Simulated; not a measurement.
Species: the magnesium ion Mg4+. Configuration: [He] 2s1 2p4 3s1 (not the ground configuration). Calculated with a radial shooting solver on a logarithmic mesh with Libxc functionals: scalar-relativistic Kohn-Sham, exchange-only LDA, spin-polarised, spherical densities, finite nucleus; open shells are filled with parallel spins first; Fermi nuclear charge, rms radius 3.057 fm.

Radial electron density D(r) = 4 pi r^2 rho(r):

```
   r/bohr * D(r) (the largest magnitude, 13.1, reaches the edge; | marks zero)
 0.004173 |*
 0.005263 |*
 0.006637 | *
  0.00837 |  *
  0.01047 |    *
  0.01321 |      *
  0.01665 |          *
    0.021 |              *
  0.02649 |                    *
   0.0334 |                            *
  0.04212 |                                    *
   0.0527 |                                            *
  0.06646 |                                                   *
  0.08382 |                                                      *
   0.1057 |                                                    *
   0.1333 |                                              *
   0.1681 |                                     *
    0.212 |                              *
   0.2652 |                            *
   0.3345 |                              *
   0.4218 |                                  *
    0.532 |                                *
   0.6709 |                        *
   0.8461 |              *
    1.067 |      *
    1.335 |   *
    1.684 |  *
    2.123 | *
    2.677 |*
    3.377 *
    4.258 *
     5.37 *
```

D(r) has 2 maxima, at r = 0.0872, 0.450 bohr, and minima at 0.257 bohr, inside which lie 2.27 electrons.

Cost: the run behind this took 0.08 s of wall time on one thread (processor not recorded).
